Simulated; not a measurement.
The numbers below are computed, except where a source is named.
The dubnium ion Db7+, configuration [Rn] 5f12.

Code: a radial shooting solver on a logarithmic mesh with Libxc functionals. Model: non-relativistic Kohn-Sham, TPSS, spin-polarised, spherical densities, point nucleus; open shells are filled with parallel spins first (spin-orbit coupling, left out, can overturn this in heavy ions); meta-GGA in the generalised Kohn-Sham scheme; relativity is left out, which matters for an element this heavy.

Energy parts (hartree):
| part | energy |
|---|---|
| total | -35117.1020 |
| kinetic | 35111.1500 |
| electron-nucleus | -82962.4673 |
| Hartree | 13270.9185 |
| exchange-correlation | -536.7033 |

Orbitals (lengths in bohr, moments of r in powers of bohr; <r^-3> diverges for s and p1/2; r(max) is where P^2 peaks; r(90%) holds 90 % of the orbital's charge):
| orbital | occ. | eigenvalue (hartree) | r(max) | <r^-3> | <r^2> | r(90%) |
|---|---|---|---|---|---|---|
| 1s up | 1 | -4863.705 | 0.009557 | - | 0.0002764 | 0.0256 |
| 1s down | 1 | -4863.705 | 0.009557 | - | 0.0002764 | 0.0256 |
| 2s up | 1 | -869.3625 | 0.05151 | - | 0.004202 | 0.0916 |
| 2s down | 1 | -869.3614 | 0.05151 | - | 0.004202 | 0.0916 |
| 2p up | 3 | -844.7733 | 0.03981 | 42500 | 0.003075 | 0.0812 |
| 2p down | 3 | -844.7726 | 0.03981 | 42500 | 0.003075 | 0.0812 |
| 3s up | 1 | -231.5307 | 0.1381 | - | 0.02481 | 0.215 |
| 3s down | 1 | -231.5098 | 0.1381 | - | 0.02481 | 0.215 |
| 3p up | 3 | -219.1772 | 0.1290 | 9897 | 0.02249 | 0.207 |
| 3p down | 3 | -219.1581 | 0.1290 | 9897 | 0.02249 | 0.207 |
| 3d up | 5 | -196.1707 | 0.1000 | 1828 | 0.01681 | 0.185 |
| 3d down | 5 | -196.1565 | 0.1000 | 1828 | 0.01681 | 0.185 |
| 4s up | 1 | -65.28965 | 0.2959 | - | 0.1063 | 0.436 |
| 4s down | 1 | -65.28429 | 0.2959 | - | 0.1063 | 0.436 |
| 4p up | 3 | -59.31317 | 0.2915 | 2729 | 0.1053 | 0.437 |
| 4p down | 3 | -59.30671 | 0.2916 | 2729 | 0.1053 | 0.437 |
| 4d up | 5 | -48.12920 | 0.2776 | 471.3 | 0.1012 | 0.436 |
| 4d down | 5 | -48.11995 | 0.2776 | 471.3 | 0.1012 | 0.436 |
| 4f up | 7 | -32.45331 | 0.2298 | 130.3 | 0.08835 | 0.421 |
| 4f down | 7 | -32.43677 | 0.2298 | 130.3 | 0.08833 | 0.421 |
| 5s up | 1 | -17.57722 | 0.5877 | - | 0.4174 | 0.858 |
| 5s down | 1 | -17.51962 | 0.5874 | - | 0.4172 | 0.858 |
| 5p up | 3 | -15.05629 | 0.5992 | 726.6 | 0.4438 | 0.890 |
| 5p down | 3 | -14.99725 | 0.5989 | 727.5 | 0.4436 | 0.890 |
| 5d up | 5 | -10.52865 | 0.6248 | 110.3 | 0.5136 | 0.971 |
| 5d down | 5 | -10.46746 | 0.6243 | 110.4 | 0.5137 | 0.971 |
| 5f up | 7 | -4.91931 | 0.6873 | 21.24 | 0.7575 | 1.22 |
| 5f down | 5 | -4.86012 | 0.6870 | 21.19 | 0.7621 | 1.23 |
| 6s up | 1 | -5.14471 | 1.204 | - | 1.819 | 1.79 |
| 6s down | 1 | -5.11785 | 1.206 | - | 1.831 | 1.80 |
| 6p up | 3 | -4.32423 | 1.281 | 143.9 | 2.108 | 1.94 |
| 6p down | 3 | -4.30249 | 1.284 | 142.0 | 2.122 | 1.94 |

The highest occupied level is 6p down at -117.08 eV. The density falls to 0.001 e/bohr^3 at r = 2.83 bohr.

The calculation behind this needed 0.23 s (wall time) on one thread (processor not recorded).
